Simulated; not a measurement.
Input (B2GP-PLYP/def2-TZVPD):

Input:
```yaml
crystal:
  periodic: [false, false, false]
  atoms:
    - {symbol: B, position_ang: [-0.00000000, -0.00000000, -0.78099334]}
    - {symbol: F, position_ang: [0.00000000, 0.00000000, 0.43388519]}
basis:
  gaussian:
    orbitals: def2-TZVPD
hamiltonian:
  xc: {name: B2GP-PLYP}
total_charge: 1
magnetization: {spin_polarized: true, initial_magnetization: 1}
correlation: {electrons: outside_noble_gas}
```

Output:

```
Functional definition: B2GP-PLYP
integrals: 0.03 GiB planned
494 factors; integrals over basis functions are off by at most 1.5e-3 eV
mean field: 0.19 GiB planned
mean field evaluation 1: about -3367.1427 eV, gradient 5.9e1 eV
mean field evaluation 2: about -3367.1438 eV, gradient 5.9e1 eV
mean field evaluation 4: about -3376.8941 eV, gradient 4.7e0 eV
mean field evaluation 8: about -3377.0119 eV, gradient 7.7e-2 eV
mean field evaluation 16: about -3377.0120 eV, gradient 6.8e-6 eV
mean field -3377.01196249 eV, -124.1029006004 hartree, gradient 6.8e-6 eV, S^2 0.752184; 0 other end points of the search recorded, 0 dependent functions left out
2 core orbitals not correlated
reference -3377.01203318 eV, -124.1029031983 hartree; 5, 4 occupied and 70, 71 virtual orbitals, 494 factors
second order -8.96706754 eV of doubles, -0.00000000 eV of singles
Total energy: -3380.24017749 eV, -124.2215353137 hartree
```
